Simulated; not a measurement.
Mo11+, 31 electrons, occupied as [Ar] 3d10 4s1 4p(1/2: 2, 3/2: 0) (not the ground configuration). All-electron calculation, Dirac Kohn-Sham, PBE, spin-unpolarised, spherical densities, finite nucleus; Fermi nuclear charge, rms radius 4.4091 fm. Program: a radial shooting solver on a logarithmic mesh with Libxc functionals.

Unscreened Slater integrals over Kohn-Sham orbitals (cm^-1). Large and small components are both included. Empty in this configuration: 4p3/2.

integral          value
F0(4p1/2,4p1/2)  190820
F0(4p1/2,4s1/2)  194810
G1(4p1/2,4s1/2)  133690
F0(4p1/2,3d5/2)  242910
G3(4p1/2,3d5/2)   21143
F0(4p1/2,3d3/2)  243200
G1(4p1/2,3d3/2)   21533
F0(4p1/2,4p3/2)  189210
G2(4p1/2,4p3/2)  100340
F0(4s1/2,4s1/2)  199140
F0(4s1/2,3d5/2)  250890
G2(4s1/2,3d5/2)   23072
F0(4s1/2,3d3/2)  251190
G2(4s1/2,3d3/2)   22883
F0(4s1/2,4p3/2)  193070
G1(4s1/2,4p3/2)  131940
F0(3d5/2,3d5/2)  486890
F2(3d5/2,3d5/2)  240820
F4(3d5/2,3d5/2)  153210
F0(3d5/2,3d3/2)  488860
F2(3d5/2,3d3/2)  241570
G2(3d5/2,3d3/2)  240650
G4(3d5/2,3d3/2)  153100
F0(3d5/2,4p3/2)  239480
F2(3d5/2,4p3/2)   62600
G1(3d5/2,4p3/2)   20983
G3(3d5/2,4p3/2)   20540
F0(3d3/2,3d3/2)  490860
F2(3d3/2,3d3/2)  242360
F0(3d3/2,4p3/2)  239770
F2(3d3/2,4p3/2)   62221
G1(3d3/2,4p3/2)   20882
G3(3d3/2,4p3/2)   20392
F0(4p3/2,4p3/2)  187660
F2(4p3/2,4p3/2)   99701

Timing: the calculation behind this took 0.13 s of wall time on one thread (processor not recorded).
